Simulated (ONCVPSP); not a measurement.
**astatine ONCV: all-electron and pseudo phase curves**

- Element: astatine
- Generator: ONCVPSP 4.0.1
- Type: optimised norm-conserving Vanderbilt (ONCV)
- Functional: PBEsol
- Relativity: scalar-relativistic
- Frozen core: [Xe] 4f14
- Valence charge: 17
- Reference configuration: 5d10 6s2 6p5
- Partial waves: 6s: rc 1.85 bohr, ncon 4, nbas 8, qcut 3.1 1/bohr, 3 projectors, debl 3.1 Ha; 6p: rc 2.20 bohr, ncon 5, nbas 9, qcut 3.8 1/bohr, 2 projectors, debl 3.8 Ha; 5d: rc 1.85 bohr, ncon 4, nbas 9, qcut 8.9 1/bohr, 2 projectors, debl 3.8 Ha
- Local potential: polynomial inside 1.20 bohr (lpopt 2, dvloc0 6 Ha)
- Core correction: Teter function, fcfact 5.25, rcfact 1.45

The phase is arctan(r·R′/R) of the radial function R(r), unwrapped; energies in Ha, scanned from -3 to 5 Ha. A pole is an energy at which the radial function vanishes at the test radius. The pseudo phase is shifted by a multiple of π to meet the all-electron one at the reference energy, and phase errors are pseudo minus all-electron; the curves can meet again beyond the range given. Levels narrower than the energy grid can be missing from the lists of poles.

```
channel  radius (bohr)  reference energy (Ha)  poles, all-electron  poles, pseudo  unbroken range about the reference energy with phases within 0.05 rad  phase error 1 Ha above the reference energy (rad)
      s           1.88                  -0.71                 1.53           1.53                                                        the whole range                                             -0.000
      p           2.24                  -0.25                 1.42           1.40                                                              below 4.1                                             -0.002
      d           1.88                  -1.46                -1.15          -1.15                                                        the whole range                                             +0.000
```

Phases in the d channel:

| E (Ha) | all-electron | pseudo |
| --- | --- | --- |
| -2.98 | 1.209 | 1.209 |
| -2.54 | 1.106 | 1.106 |
| -2.10 | 0.794 | 0.794 |
| -1.66 | -0.834 | -0.834 |
| -1.22 | -1.532 | -1.532 |
| -0.78 | -1.709 | -1.709 |
| -0.34 | -1.820 | -1.820 |
| 0.10 | -1.935 | -1.935 |
| 0.54 | -2.101 | -2.101 |
| 0.98 | -2.412 | -2.412 |
| 1.42 | -3.054 | -3.054 |
| 1.86 | -3.802 | -3.802 |
| 2.30 | -4.194 | -4.194 |
| 2.74 | -4.382 | -4.382 |
| 3.18 | -4.488 | -4.488 |
| 3.62 | -4.556 | -4.556 |
| 4.06 | -4.605 | -4.605 |
| 4.50 | -4.643 | -4.643 |
| 4.94 | -4.674 | -4.673 |

Timing: the ONCVPSP run behind this took 7.2 s of wall time on one thread (processor not recorded).
